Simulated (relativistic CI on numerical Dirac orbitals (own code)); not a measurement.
**Fm2+: 5f valence photoemission**

Computed with this model: Dirac-Coulomb-Breit CI, orbitals from a KLI potential per configuration, model QED (radiative potential, 1s self-energy scaled to tabulated hydrogen-like ionisation energies), valence Slater integrals scaled by 0.8, multiplet model of photoemission in the sudden approximation; configurations [Rn] 5f12 → [Rn] 5f11; 300 K; Lorentzian 0.2 eV and Gaussian 0.3 eV FWHM. Energies are those of the free ion, without screening or charge transfer. The energies are binding energies and can lie tens of eV above those of solids. S is read from ⟨S²⟩ = S(S + 1).

Field parameters in Wybourne normalisation; cubic f-shell fields have B⁴₄ = √(5/14) B⁴₀ and B⁶₄ = −√(7/2) B⁶₀. The field is a parameter set, without covalency.

Computed curve for Oh, B40 = 3710, B60 = 1020 cm⁻¹, scaled to 100 at the maximum (points under 2 are left out and the grid is thinned):

| Energy (eV) | Intensity |
| --- | --- |
| 20.1 | 2.1 |
| 20.3 | 3.0 |
| 20.5 | 5.0 |
| 20.7 | 10.6 |
| 20.9 | 34.7 |
| 21.1 | 90.3 |
| 21.3 | 83.2 |
| 21.4 | 54.3 |
| 21.6 | 18.0 |
| 21.8 | 10.7 |
| 22.0 | 16.0 |
| 22.2 | 38.2 |
| 22.4 | 64.8 |
| 22.6 | 69.1 |
| 22.8 | 52.2 |
| 23.0 | 24.4 |
| 23.2 | 11.1 |
| 23.4 | 11.4 |
| 23.6 | 23.3 |
| 23.8 | 45.0 |
| 23.9 | 52.4 |
| 24.1 | 49.5 |
| 24.3 | 64.8 |
| 24.5 | 75.9 |
| 24.7 | 45.6 |
| 24.9 | 23.9 |
| 25.1 | 23.4 |
| 25.3 | 24.5 |
| 25.5 | 30.9 |
| 25.7 | 58.6 |
| 25.9 | 57.4 |
| 26.1 | 22.7 |
| 26.3 | 8.5 |
| 26.4 | 6.4 |
| 26.6 | 4.8 |
| 26.8 | 3.9 |
| 27.0 | 2.4 |
| 27.6 | 3.1 |
| 27.8 | 4.6 |
| 28.0 | 2.9 |

The ground state has S = 0.98, and the centroid lies at 23.48 eV.
